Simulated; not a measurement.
Initial-state core-level shifts of the nobelium ion No+ when its valence configuration changes from [Rn] 5f14 7s1. All-electron calculation, scalar-relativistic Kohn-Sham, r2SCAN, spin-polarised, spherical densities, finite nucleus; open shells are filled with parallel spins first (spin-orbit coupling, left out, can overturn this in heavy ions); meta-GGA in the generalised Kohn-Sham scheme; Fermi nuclear charge, rms radius 5.9 fm (estimated from 0.836 A^(1/3) + 0.57 fm). Program: a radial shooting solver on a logarithmic mesh with Libxc functionals. Shifts are changes of the shell-averaged eigenvalues in eV (positive: less bound); the change of the density at the nucleus, which sets a Mossbauer isomer shift, is in e/bohr^3, on a base of 1.636e+07.

valence,1s,3p,4p,4f,density at nucleus
5f13 7s2,-7.352,-7.942,-7.917,-7.944,+727
5f13 6d2,-4.862,-5.378,-5.349,-5.381,-189
5f14 6d1,+0.690,+0.723,+0.727,+0.726,-378
5f12 6d2 7s1,-11.893,-13.099,-13.018,-13.084,+548
5f12.5 6d2.5,-7.672,-8.500,-8.448,-8.498,-85
5f13 6d1 7s1,-5.951,-6.505,-6.479,-6.508,+259
5f13.5 7s1 7p0.5,-4.453,-4.721,-4.714,-4.727,+124
5f14 7p1,-1.909,-1.878,-1.880,-1.879,-382
5f14 6d0.5 7s0.5,+0.361,+0.377,+0.379,+0.378,-191

Cost: 10 timed runs behind this needed 0.41 to 0.48 s of wall time each (median 0.44 s), on one thread (processor not recorded).
